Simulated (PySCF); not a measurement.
**C₆ coefficients of unlike pairs at PBE**

Calculated with PySCF 2.14 from the dipole response of each species, C₆(A,B) = (3/π) ∫ α_A(iu) α_B(iu) du, in atomic units, from isotropic polarisabilities. For ions this is the dispersion term alone; charge-induced terms of lower order in 1/R come first.

| species | configuration | basis | relativity | α (bohr³) | C₆ (like pair) |
| --- | --- | --- | --- | --- | --- |
| Ti³⁺ | [Ar] 3d1 (2D) | def2-QZVPPD (11s6p5d3f2g) | none | 2.296 | 5.865 |
| C | [He] 2s2 2p2 (3P) | dyall-acv3z (15s9p4d2f) | spin-free X2C | 13.32 | 54.27 |
| Ra | [Rn] 7s2 (1S) | aug-cc-pwCVTZ-X2C (12s11p9d5f) | spin-free X2C | 246.7 | 4907 |
| Hg | [Xe] 4f14 5d10 6s2 (1S) | aug-cc-pwCVTZ-PP with ECP60MDF (8s8p7d4f3g) | core potential | 35.12 | 341.0 |

Problem. Estimate C₆ for Hg with Ti³⁺.

Solution. The integral gives 38.82. The combination rule 2 C_A C_B / (C_A α_B/α_A + C_B α_A/α_B) gives 35.71 and the geometric mean 44.72.

No spin-orbit coupling is included.

The other pairs:

| pair | C₆ |
| --- | --- |
| Ra, Ti³⁺ | 98.38 |
| Hg, C | 135.5 |
| Ra, C | 438.6 |
| C, Ti³⁺ | 15.05 |
| Hg, Ra | 1115 |
